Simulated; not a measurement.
Reactions of `FBO[SiH3]`.

Calculated with an electronic-structure code (gas phase, PBE0-D4/def2-TZVP geometries, no zero-point term in ΔE). CBS: MP2 limit from def2 TZ/QZ plus the TZ coupled-cluster correction, frozen cores. This one scheme is used for every species. Functionals use def2-TZVPP. For Ge outer-core shells are correlated without core-valence functions, which leaves a few kJ/mol of doubt a bond. Scalar relativity is left out up to krypton. Each species was taken in one conformer, which may not be the lowest. Close contacts that the SMILES don't draw, and that count in the energies: H···Al 2.01 Å in `[AlH2][S][AlH][SiH3]`.

| reaction | CCSD(T)/CBS(def2) (kJ/mol) |
| --- | --- |
| `FBO[SiH3]` + `[AlH2][S][AlH][SiH3]` → `FBO[SiH2][SiH3]` + `[AlH2][S][AlH2]` | ? |
| `FBO[SiH3]` + `BO[SiH2]SC` → `CSBO[SiH3]` + `BO[SiH2]F` | ? |
| `FBO[SiH3]` + `[SH][GeH2][Cl]` → `FB(S)O[SiH3]` + `[Cl][GeH3]` | -8 |
| `FBO[SiH3]` + `Cc1ncc[nH]1` → `CB(F)O[SiH3]` + `c1c[nH]cn1` | ? |
| `FBO[SiH3]` + `N[SiH](O)Cl` → `N[SiH](Cl)O[SiH3]` + `OBF` | -18 |
| `FBO[SiH3]` + `N[SiH2]OC[SiH3]` → `FBOC[SiH3]` + `N[SiH2]O[SiH3]` | -22 |
| `FBO[SiH3]` + `CO[SiH2]OC(C)=O` → `COB(F)O[SiH3]` + `CC(=O)O[SiH3]` | -21 |
| `FBO[SiH3]` + `[AlH2][SiH2][SiH3]` → `[AlH2][BH]O[SiH3]` + `F[SiH2][SiH3]` | 92 |
| `FBO[SiH3]` + `CCC(C)N` → `CC(N)BF` + `CCO[SiH3]` | 203 |
| `FBO[SiH3]` + `B[SiH2]CF` → `FB(F)O[SiH3]` + `B[SiH2]C` | -254 |

Question: Fill in the missing values. (Estimate.)

Answer: The calculation gave: `FBO[SiH3]` + `[AlH2][S][AlH][SiH3]` → `FBO[SiH2][SiH3]` + `[AlH2][S][AlH2]`: +17.7 kJ/mol; `FBO[SiH3]` + `BO[SiH2]SC` → `CSBO[SiH3]` + `BO[SiH2]F`: -10.8 kJ/mol; `FBO[SiH3]` + `Cc1ncc[nH]1` → `CB(F)O[SiH3]` + `c1c[nH]cn1`: -31.9 kJ/mol.

Largest T1 diagnostic: 0.014, for `CC(=O)O[SiH3]`.

Wall times of runs on species here (5 to 16 atoms): PBE0-D4/def2-TZVPP single point (31 runs), 1.1 to 8.5 s each on 2 to 4 threads, plus one NVIDIA H100 GPU for 2 of the runs; PBE0-D4/def2-TZVP vibrational analysis (25 runs), 14 s to 4.4 min each on 2 to 4 threads, plus one NVIDIA H100 GPU for one of the runs. They ran on various AMD EPYC, Arm Neoverse and Intel Xeon processors (where recorded). Some hosts and some GPUs were shared, so the times are rough. The program was a development build.
